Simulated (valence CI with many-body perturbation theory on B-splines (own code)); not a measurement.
Fm¹⁷⁺: calculated level list

Level of theory: valence CI with perturbative core correlation (CI+MBPT): five valence electrons over a frozen Dirac-Fock core [Xe] 4f14 5d10, a basis of 7 s, 7 p, 7 d, 7 f, 4 g, 2 h functions for each j, with the one-electron correlation potential Σ1 (screened to all orders), the two-electron term Σ2, the three-electron term Σ3, Breit, model QED; selected single and double excitations, second order for the rest, scaled by the run's own slope (own B-spline code, finite nucleus).

No measured levels were compared; by estimate terms of the open shell hold to a few per cent of their energy, and close levels can change places; configurations with another count of f electrons can be misplaced by thousands of cm⁻¹. Among the levels kept, up to 1500 cm⁻¹ of a level comes from second order outside the variational space, and about a tenth of that is noise between levels of different J, which matters for small intervals.

Levels 91 to 135 of 240, with energies above the lowest level, (5f5/2^3 6s^2) J=9/2. "Leading %" is the weight of the configuration and term that name the level; weights of strongly mixed levels are sums over their largest components and can fall short. In the jj column 3d3/2^4 stands for four electrons in 3d with j = 3/2. Lifetimes count E1, E2, E3, M1 and M2 decay at the calculated energies, and are blank where another channel may lead or the interval is too uncertain; long ones can be off by a factor of two.

| No. | Configuration | Term | J | E (eV) | Leading % | Leading jj | Lifetime | Second component |
| --- | --- | --- | --- | --- | --- | --- | --- | --- |
| 91 | 5f4 6s | 4K | 11/2 | 31.425 | 30 | 5f5/2^3 5f7/2 6s (67 %) | 6.12 ns | 12 % 5f4 6s 4G |
| 92 | 5f4 6s | 4I | 9/2 | 31.445 | 46 | 5f5/2^3 5f7/2 6s (74 %) | 14.3 ns | 20 % 5f4 6s 6F |
| 93 | 5f4 6s | 6I | 17/2 | 31.512 | 39 | 5f5/2^3 5f7/2 6s (53 %) | 35.1 ns | 34 % 5f4 6s 4K |
| 94 | 5f3 6s 6p | 6P | 3/2 | 31.602 | 26 | 5f5/2^2 5f7/2 6s 6p1/2 (66 %) | 2.58 ns | 15 % 5f3 6s 6p 6G |
| 95 | 5f3 6s 6p | 6H | 7/2 | 31.710 | 20 | 5f5/2^2 5f7/2 6s 6p1/2 (38 %) | 2.04 ns | 16 % 5f4 6s 6G |
| 96 | 5f4 6s | 6S | 5/2 | 31.716 | 17 | 5f5/2^3 6s 6p1/2 (29 %) | 826 ps | 9 % 5f4 6s 6F |
| 97 | 5f4 6s | 6G | 3/2 | 31.895 | 18 | 5f5/2^3 6s 6p1/2 (41 %) | 614 ps | 8 % 5f3 6s 6p 6F |
| 98 | 5f4 6s | 4K | 11/2 | 31.926 | 36 | 5f5/2^3 5f7/2 6s (50 %) | 6.51 ns | 16 % 5f4 6s 6F |
| 99 | 5f3 6s 6p | 4D | 1/2 | 31.954 | 41 | 5f5/2^3 6s 6p1/2 (64 %) | 423 ps | 29 % 5f3 6s 6p 6F |
| 100 | 5f3 6s 6p | 6G | 7/2 | 31.956 | 11 | 5f5/2^2 5f7/2 6s 6p1/2 (59 %) | 1.39 ns | 9 % 5f3 6s 6p 6F |
| 101 | 5f4 6s | 6G | 5/2 | 31.968 | 28 | 5f5/2^2 5f7/2 6s 6p1/2 (44 %) | 1.53 ns | 20 % 5f3 6s 6p 6G |
| 102 | 5f4 6s | 4L | 13/2 | 32.032 | 45 | 5f5/2^3 5f7/2 6s (68 %) | 30.8 ns | 27 % 5f4 6s 4K |
| 103 | 5f4 6s | 6F | 9/2 | 32.067 | 28 | 5f5/2^3 5f7/2 6s (44 %) | 3.77 ns | 23 % 5f4 6s 6G |
| 104 | 5f4 6s | 4M | 15/2 | 32.137 | 30 | 5f5/2^3 5f7/2 6s (51 %) | 5.38 ns | 13 % 5f4 6s 2L |
| 105 | 5f3 6s 6p | 6H | 7/2 | 32.191 | 18 | 5f5/2^2 5f7/2 6s 6p1/2 (42 %) | 1.63 ns | 6 % 5f3 6s 6p 6G |
| 106 | 5f4 6s | 6D | 1/2 | 32.262 | 43 | 5f5/2^4 6s (53 %) | 1.87 ns | 29 % 5f4 6s 4P |
| 107 | 5f4 6s | 4G | 5/2 | 32.377 | 34 | 5f5/2^3 5f7/2 6s (62 %) | 4.85 ns | 9 % 5f4 6s 4F |
| 108 | 5f4 6s | 4F | 3/2 | 32.377 | 20 | 5f5/2^3 5f7/2 6s (34 %) | 835 ps | 11 % 5f3 6s 6p 4D |
| 109 | 5f3 6s 6p | 6K | 15/2 | 32.605 | 19 | 5f5/2 5f7/2^2 6s 6p1/2 (36 %) | 1.06 ns | 18 % 5f3 6s 6p 6I |
| 110 | 5f4 6s | 4F | 9/2 | 32.690 | 13 | 5f5/2^2 5f7/2 6s 6p1/2 (26 %) | 1.88 ns | 10 % 5f4 6s 6D |
| 111 | 5f3 6s 6p | 4K | 11/2 | 32.799 | 18 | 5f5/2^2 5f7/2 6s 6p1/2 (75 %) | 344 ps | 16 % 5f3 6s 6p 6H |
| 112 | 5f3 6s 6p | 6H | 13/2 | 32.842 | 16 | 5f5/2^2 5f7/2 6s 6p1/2 (61 %) | 733 ps | 10 % 5f3 6s 6p 4I |
| 113 | 5f3 6s 6p | 4F | 3/2 | 32.851 | 27 | 5f5/2^3 6s 6p1/2 (39 %) | 514 ps | 22 % 5f3 6s 6p 6G |
| 114 | 5f4 6s | 2F | 5/2 | 32.998 | 16 | 5f5/2^2 5f7/2 6s 6p1/2 (30 %) | 965 ps | 10 % 5f4 6s 4G |
| 115 | 5f4 6s | 4P | 3/2 | 33.100 | 20 | 5f5/2^3 5f7/2 6s (44 %) | 1.74 ns | 12 % 5f4 6s 4D |
| 116 | 5f3 6s 6p | 4F | 5/2 | 33.103 | 19 | 5f5/2^2 5f7/2 6s 6p1/2 (39 %) | 462 ps | 14 % 5f3 6s 6p 6G |
| 117 | 5f4 6s | 4I | 9/2 | 33.129 | 26 | 5f5/2^3 5f7/2 6s (46 %) | 1.23 ns | 8 % 5f4 6s 2H |
| 118 | 5f4 6s | 6D | 7/2 | 33.131 | 11 | 5f5/2^2 5f7/2 6s 6p1/2 (30 %) | 735 ps | 7 % 5f4 6s 4F |
| 119 | 5f4 6s | 6F | 11/2 | 33.184 | 26 | 5f5/2^2 5f7/2^2 6s (40 %) | 1.75 ns | 25 % 5f4 6s 6G |
| 120 | 5f4 6s | 4L | 15/2 | 33.361 | 25 | 5f5/2^3 5f7/2 6s (49 %) | 8.75 ns | 20 % 5f4 6s 6I |
| 121 | 5f4 6s | 2K | 13/2 | 33.363 | 25 | 5f5/2^3 5f7/2 6s (42 %) | 2.80 ns | 18 % 5f4 6s 4K |
| 122 | 5f4 6s | 6I | 17/2 | 33.372 | 33 | 5f5/2^2 5f7/2^2 6s (39 %) | 5.36 ns | 30 % 5f4 6s 4M |
| 123 | 5f3 6s 6p | 6H | 9/2 | 33.486 | 16 | 5f5/2^2 5f7/2^2 6s (36 %) | 1.36 ns | 16 % 5f4 6s 4H |
| 124 | 5f3 6s 6p | 4D | 1/2 | 33.492 | 32 | 5f5/2^2 5f7/2 6s 6p1/2 (68 %) | 1.45 ns | 28 % 5f3 6s 6p 6F |
| 125 | 5f3 6s 6p | 4K | 11/2 | 33.603 | 11 | 5f5/2^2 5f7/2 6s 6p1/2 (66 %) | 642 ps | 9 % 5f3 6s 6p 6H |
| 126 | 5f4 6s | 6D | 3/2 | 33.626 | 32 | 5f5/2^3 5f7/2 6s (46 %) | 1.59 ns | 10 % 5f4 6s 4P |
| 127 | 5f2 6s2 6p | 4H° | 7/2 | 33.649 | 35 | 5f5/2^2 6s^2 6p3/2 (96 %) | 2.75 μs | 23 % 5f2 6s2 6p 2G° |
| 128 | 5f4 6s | 4I | 11/2 | 33.682 | 46 | 5f5/2^2 5f7/2^2 6s (53 %) | 7.48 ns | 7 % 5f4 6s 4K |
| 129 | 5f4 6s | 4H | 7/2 | 33.712 | 11 | 5f5/2^3 5f7/2 6s (37 %) | 645 ps | 8 % 5f4 6s 2G |
| 130 | 5f3 6s 6p | 6F | 5/2 | 33.795 | 10 | 5f5/2^2 5f7/2 6s 6p1/2 (55 %) | 1.27 ns | 8 % 5f3 6s 6p 4D |
| 131 | 5f4 6s | 6D | 3/2 | 33.817 | 28 | 5f5/2^3 5f7/2 6s (42 %) | 2.82 ns | 10 % 5f4 6s 4P |
| 132 | 5f3 6s 6p | 4L | 13/2 | 33.821 | 37 | 5f5/2^2 5f7/2 6s 6p1/2 (52 %) | 925 ps | 8 % 5f3 6s 6p 4K |
| 133 | 5f4 6s | 6G | 9/2 | 33.851 | 23 | 5f5/2^2 5f7/2^2 6s (31 %) | 970 ps | 8 % 5f4 6s 4H |
| 134 | 5f2 6s2 6p | 4H° | 9/2 | 33.861 | 34 | 5f5/2^2 6s^2 6p3/2 (92 %) | 3.18 μs | 28 % 5f2 6s2 6p 2H° |
| 135 | 5f4 6s | 4G | 7/2 | 33.881 | 9 | 5f5/2^3 5f7/2 6s (23 %) | 537 ps | 8 % 5f2 6s 6p2 6I |

Where two levels of one J and parity lie close, their mixing, g and order are uncertain.

Timing: the calculation behind this took 23 min of wall time on one thread of Intel Xeon at 2.3 GHz. The host was shared with other jobs, which can slow a run.
